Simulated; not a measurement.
Cu(nacnacMe)(PH3) (C₇H₁₆CuN₂P): single points at one geometry.

```yaml
crystal:
  periodic: [false, false, false]
  atoms:
    - {symbol: Cu, position_ang: [-0.703412, -1.213607, 0.067343]}
    - {symbol: N, position_ang: [1.194440, -0.935547, -0.051732]}
    - {symbol: C, position_ang: [2.137781, -2.035245, -0.079785]}
    - {symbol: C, position_ang: [1.662789, 0.312239, -0.107173]}
    - {symbol: C, position_ang: [3.155756, 0.538110, -0.194585]}
    - {symbol: C, position_ang: [0.850562, 1.470642, -0.089720]}
    - {symbol: C, position_ang: [-0.556740, 1.601308, -0.025243]}
    - {symbol: C, position_ang: [-1.102429, 3.011962, -0.035753]}
    - {symbol: N, position_ang: [-1.405881, 0.574292, 0.039037]}
    - {symbol: C, position_ang: [-2.827660, 0.849713, 0.098260]}
    - {symbol: H, position_ang: [2.765110, -2.045356, -0.992834]}
    - {symbol: H, position_ang: [1.588156, -2.987000, -0.050446]}
    - {symbol: H, position_ang: [2.833138, -2.030088, 0.782968]}
    - {symbol: H, position_ang: [3.679539, 0.085897, 0.664430]}
    - {symbol: H, position_ang: [3.577217, 0.067424, -1.098971]}
    - {symbol: H, position_ang: [3.398917, 1.607712, -0.220678]}
    - {symbol: H, position_ang: [1.396869, 2.414430, -0.138635]}
    - {symbol: H, position_ang: [-0.294892, 3.754002, -0.069111]}
    - {symbol: H, position_ang: [-1.716542, 3.209816, 0.858845]}
    - {symbol: H, position_ang: [-1.758501, 3.178901, -0.906933]}
    - {symbol: H, position_ang: [-3.191924, 1.442500, -0.763619]}
    - {symbol: H, position_ang: [-3.121413, 1.404167, 1.011764]}
    - {symbol: H, position_ang: [-3.382194, -0.099483, 0.100194]}
    - {symbol: P, position_ang: [-1.763287, -3.059267, 0.230691]}
    - {symbol: H, position_ang: [-1.241155, -4.313828, -0.219440]}
    - {symbol: H, position_ang: [-3.057953, -3.272593, -0.339342]}
    - {symbol: H, position_ang: [-2.116303, -3.531104, 1.530468]}
basis:
  gaussian: {orbitals: def2-TZVP, fitting: {mean_field: def2-universal-jkfit}, initial_orbitals: start.molden}
hamiltonian: {xc: pbe0, dispersion: d4}
scf: {omitted_lower_state_checks: [starts]}
output: {orbitals: {seedname: orbitals}}
```

The file start.molden holds the orbitals of an earlier run on this structure, at another level or in another basis.

```sh
$ dft run in.yaml --threads 2 --pin off --events-out ev --progress --plain --max-ram 22528MiB --backend cuda --devices 0, --max-vram 18GiB
```

Shortened log:

```
Functional definition: PBE0
1359 factors; integrals over basis functions are off by at most 6.4e-1 eV
mean field evaluation 1: about -64405.3155 eV, gradient 1.9e2 eV
mean field evaluation 2: about -64411.7537 eV, gradient 7.1e0 eV
mean field evaluation 4: about -64411.9276 eV, gradient 5.2e-1 eV
mean field evaluation 8: about -64411.9284 eV, gradient 9.9e-6 eV
mean field -64411.92837844 eV, -2367.0947079344 hartree, gradient 1.0e-5 eV, S^2 0.000000; 0 other end points of the search recorded, 0 dependent functions left out
reference -64411.92843250 eV, -2367.0947099210 hartree; 58, 58 occupied and 399, 399 virtual orbitals, 1359 factors
Total energy: -64412.66373896 eV, -2367.1217319353 hartree
Checks for a lower state left out: starts
```

Hardware: 2 threads of AMD EPYC 7R13 on a shared host and a share (18 GiB) of an NVIDIA H100 80GB HBM3. Wall time 3.2 s, peak host memory 0.87 GiB.

First input, but with `hamiltonian: {xc: pbe, dispersion: d4}`, `output: {forces: true, orbitals: {seedname: orbitals}}` (abridged; 3 s):

```
Functional definition: PBE
mean field -64410.34778420 eV, -2367.0366221674 hartree, gradient 1.3e-5 eV, S^2 0.000000
Total energy: -64411.20058499 eV, -2367.0679620186 hartree
Atom 0 force    -0.054902    -0.095073     0.008393 eV/Å
Atom 1 force    -0.105232     0.064717     0.002782 eV/Å
Atom 2 force     0.201455    -0.243893    -0.008737 eV/Å
Atom 3 force    -0.001347     0.218252     0.002932 eV/Å
Atom 4 force     0.088911    -0.008447    -0.009635 eV/Å
Atom 5 force    -0.037767    -0.065790    -0.000297 eV/Å
Atom 6 force     0.188474     0.106972    -0.019508 eV/Å
Atom 7 force    -0.051653     0.073441    -0.000152 eV/Å
Atom 8 force     0.109229    -0.058493    -0.000169 eV/Å
Atom 9 force    -0.310659     0.053655     0.011488 eV/Å
Atom 10 force    -0.041372     0.022195     0.031421 eV/Å
Atom 11 force     0.035916     0.079219    -0.002889 eV/Å
Atom 12 force    -0.046106     0.019346    -0.028260 eV/Å
Atom 13 force    -0.024170     0.027392    -0.033777 eV/Å
Atom 14 force    -0.016699     0.027855     0.037229 eV/Å
Atom 15 force    -0.033910    -0.047833     0.002343 eV/Å
Atom 16 force    -0.041607    -0.072023     0.004345 eV/Å
Atom 17 force    -0.024780    -0.053229     0.001154 eV/Å
Atom 18 force     0.033737    -0.004719    -0.035161 eV/Å
Atom 19 force     0.034513    -0.004026     0.036608 eV/Å
Atom 20 force     0.041508    -0.027235     0.025950 eV/Å
Atom 21 force     0.037575    -0.027736    -0.033456 eV/Å
Atom 22 force     0.050871     0.070952    -0.000014 eV/Å
Atom 23 force    -0.047933    -0.089898     0.003037 eV/Å
Atom 24 force     0.008175     0.017046     0.004380 eV/Å
Atom 25 force     0.007356     0.015165     0.006238 eV/Å
Atom 26 force     0.000417     0.002190    -0.006246 eV/Å
Dipole moment:    -0.172611    -0.296826     0.033104 e Å
Checks for a lower state left out: starts
```

First input, but with `gaussian: {orbitals: def2-SVP, initial_orbitals: start.molden}`, `hamiltonian: {xc: pbe, dispersion: d4}` (abridged; 3 s):

```
Functional definition: PBE
mean field -64388.95578724 eV, -2366.2504807793 hartree, gradient 2.1e-5 eV, S^2 0.000000
Total energy: -64389.80857680 eV, -2366.2818202175 hartree
Checks for a lower state left out: starts
```

The first input with `gaussian: {orbitals: def2-SVP, initial_orbitals: start.molden}` (abridged; 3.8 s):

```
Functional definition: PBE0
mean field -64391.03499995 eV, -2366.3268904371 hartree, gradient 1.6e-5 eV, S^2 0.000000
Total energy: -64391.77035263 eV, -2366.3539141495 hartree
Checks for a lower state left out: starts
```

The first input with `hamiltonian: {xc: {name: BLYP}, dispersion: d4}` (abridged; 3.1 s):

```
Functional definition: BLYP
mean field -64432.39319992 eV, -2367.8467762523 hartree, gradient 1.8e-5 eV, S^2 0.000000
Total energy: -64434.21491388 eV, -2367.9137230056 hartree
Checks for a lower state left out: starts
```

Geometry: r2SCAN-D4/def2-SVP.

Single mean-field runs in def2-TZVP are fitted with def2-universal-jkfit.
